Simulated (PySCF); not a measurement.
A TDDFT job was run through a driver script with this input:

```
{"job": {"kind": "uv", "xc": "wB97X-D", "basis": "def2-SVPD", "ip": false, "nstates": 15}, "charge": 0, "multiplicity": 1}
Cu    -0.008201     0.012047    -2.774050
C     -0.004710     0.005211    -0.916030
N      0.001296    -0.002391     0.250254
C      0.004531    -0.006929     1.655916
H      0.289240     0.985875     2.033256
H      0.724315    -0.750863     2.026846
H     -0.997324    -0.259479     2.032220
H     -0.009146     0.016518    -4.308412
```

Computed with TDDFT wB97X-D/def2-SVPD, vertical, gas phase, core orbitals frozen in the response (PySCF). Job line and output are in the format of a driver script around the code.

Q: Give the output.

A: 
```
coarse grid: 32808 points
cycle   1  E = -1773.2693037104  dE =  1.735e-01  |g| = 1.462e+00  |ddm| = 4.803e+00
cycle   2  E = -1772.9291640644  dE =  3.401e-01  |g| = 1.941e+00  |ddm| = 7.512e+00
cycle   3  E = -1773.5244482907  dE = -5.953e-01  |g| = 2.259e-01  |ddm| = 6.440e+00
cycle   4  E = -1773.5306707598  dE = -6.222e-03  |g| = 7.185e-02  |ddm| = 3.273e-01
cycle   5  E = -1773.5316906218  dE = -1.020e-03  |g| = 2.081e-02  |ddm| = 9.126e-02
cycle   6  E = -1773.5317789905  dE = -8.837e-05  |g| = 4.585e-03  |ddm| = 3.330e-02
cycle   7  E = -1773.5317842890  dE = -5.299e-06  |g| = 2.129e-03  |ddm| = 1.249e-02
final grid: 67936 points
cycle   8  E = -1773.5316558521  dE =  2.543e-06  |g| = 5.558e-03  |ddm| = 1.714e-02
cycle   9  E = -1773.5316384632  dE =  1.739e-05  |g| = 1.273e-02  |ddm| = 2.772e-02
cycle  10  E = -1773.5316601262  dE = -2.166e-05  |g| = 1.609e-04  |ddm| = 1.846e-02
cycle  11  E = -1773.5316601344  dE = -8.251e-09  |g| = 1.202e-04  |ddm| = 6.326e-04
cycle  12  E = -1773.5316601394  dE = -4.941e-09  |g| = 3.428e-05  |ddm| = 4.661e-04
cycle  13  E = -1773.5316601400  dE = -6.764e-10  |g| = 7.254e-06  |ddm| = 2.723e-04
converged SCF energy = -1773.5316601400

Static polarisability (au): isotropic 63.343, principal 50.223 50.224 89.580

Singlet excitations
state   eV       nm        f      main configurations
  1   4.0286    307.8   0.05931   H->L 0.89, H-3->L 0.08
  2   4.0288    307.7   0.05933   H->L+1 0.89, H-3->L+1 0.08
  3   4.7570    260.6   0.00000   H-2->L 0.48, H-1->L+1 0.48
  4   4.7570    260.6   0.00000   H-1->L 0.48, H-2->L+1 0.48
  5   4.8607    255.1   0.00000   H-5->L 0.46, H-4->L+1 0.46
  6   4.9301    251.5   0.00503   H-2->L+1 0.47, H-1->L 0.47
  7   4.9302    251.5   0.00501   H-1->L+1 0.47, H-2->L 0.47
  8   4.9447    250.7   0.00007   H-4->L 0.44, H-5->L+1 0.44
  9   4.9451    250.7   0.00005   H-4->L+1 0.44, H-5->L 0.44
 10   5.4273    228.4   0.00451   H-3->L 0.85, H->L 0.09
 11   5.4275    228.4   0.00451   H-3->L+1 0.85, H->L+1 0.09
 12   5.6414    219.8   0.10858   H-4->L 0.27, H-5->L+1 0.27, H->L+2 0.18
 13   6.3808    194.3   0.24855   H->L+2 0.52, H-4->L 0.14, H-5->L+1 0.14
 14   6.5323    189.8   0.19570   H->L+4 0.91
 15   6.5326    189.8   0.19573   H->L+5 0.91

Triplet excitations (Tamm-Dancoff, eV): 3.7493 3.7495 4.5799 4.6763
```

Geometry: PBE0-D3(BJ)/def2-SVP; no solvent, vibrations or thermal averaging.

The species is Cu(CNMe)H, `[H][Cu]<-[C-]#[N+]C`.

The SCF starts on a coarse grid; the energy jumps when the final grid takes over, and dE counts afresh there. H and L stand for HOMO and LUMO.

Time: 14 s of wall time. Hardware: Arm Neoverse V1, one thread (shared host).

wB97X-D is run here without its empirical dispersion term; that term would change no orbital, density or response property at a fixed geometry.
